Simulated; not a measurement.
Neutral hassium inside a hard spherical wall (all orbitals vanish at R), configuration held at [Rn] 5f14 6d6 7s2 and not refilled when levels cross. Method: scalar-relativistic Kohn-Sham, PBEsol, spin-polarised, spherical densities, point nucleus; open shells are filled with parallel spins first (spin-orbit coupling, left out, can overturn this in heavy ions); computed with a radial shooting solver on a logarithmic mesh with Libxc functionals. Eigenvalues in eV for spin up, with the zero of energy where the potential of the charges vanishes at infinity; a dash marks a level that is unbound or too diffuse for the functional's potential to be trusted. A positive occupied level is held by the wall or, in an anion where self-interaction has pushed it up, behind a barrier. The pressure on the wall is -dE/dV.

[
 {"R (bohr)": "free", "E (hartree)": "-42615.4011", "kinetic (hartree)": "55451.583", "e(6p)": "-47.720", "e(5f)": "-42.822", "e(7s)": "-8.468", "e(6d)": "-5.963", "e(7p, empty)": "-1.251", "e(7d, empty)": "-", "pressure (GPa)": "0"},
 {"R (bohr)": "20", "E (hartree)": "-42615.4011", "kinetic (hartree)": "55451.584", "e(6p)": "-47.720", "e(5f)": "-42.822", "e(7s)": "-8.468", "e(6d)": "-5.963", "e(7p, empty)": "-1.251", "e(7d, empty)": "-", "pressure (GPa)": "< 0.0001"},
 {"R (bohr)": "12", "E (hartree)": "-42615.4011", "kinetic (hartree)": "55451.584", "e(6p)": "-47.719", "e(5f)": "-42.820", "e(7s)": "-8.467", "e(6d)": "-5.962", "e(7p, empty)": "-1.221", "e(7d, empty)": "2.084", "pressure (GPa)": "0.000199"},
 {"R (bohr)": "7", "E (hartree)": "-42615.3934", "kinetic (hartree)": "55451.656", "e(6p)": "-47.386", "e(5f)": "-42.480", "e(7s)": "-8.204", "e(6d)": "-5.669", "e(7p, empty)": "-0.254", "e(7d, empty)": "6.936", "pressure (GPa)": "0.504"},
 {"R (bohr)": "6", "E (hartree)": "-42615.3704", "kinetic (hartree)": "55451.832", "e(6p)": "-46.776", "e(5f)": "-41.843", "e(7s)": "-7.688", "e(6d)": "-5.131", "e(7p, empty)": "0.976", "e(7d, empty)": "10.493", "pressure (GPa)": "2.78"},
 {"R (bohr)": "4", "E (hartree)": "-42614.8475", "kinetic (hartree)": "55454.667", "e(6p)": "-40.878", "e(5f)": "-35.382", "e(7s)": "-1.064", "e(6d)": "0.505", "e(7p, empty)": "13.154", "e(7d, empty)": "34.491", "pressure (GPa)": "124"},
 {"R (bohr)": "2.5", "E (hartree)": "-42608.0397", "kinetic (hartree)": "55484.219", "e(6p)": "-16.063", "e(5f)": "-7.018", "e(7s)": "49.831", "e(6d)": "32.021", "e(7p, empty)": "90.152", "e(7d, empty)": "142.22", "pressure (GPa)": "5640"}
]

Run times: 7 timed runs behind this took 0.51 to 0.6 s of wall time each (median 0.55 s), on one thread (processor not recorded).
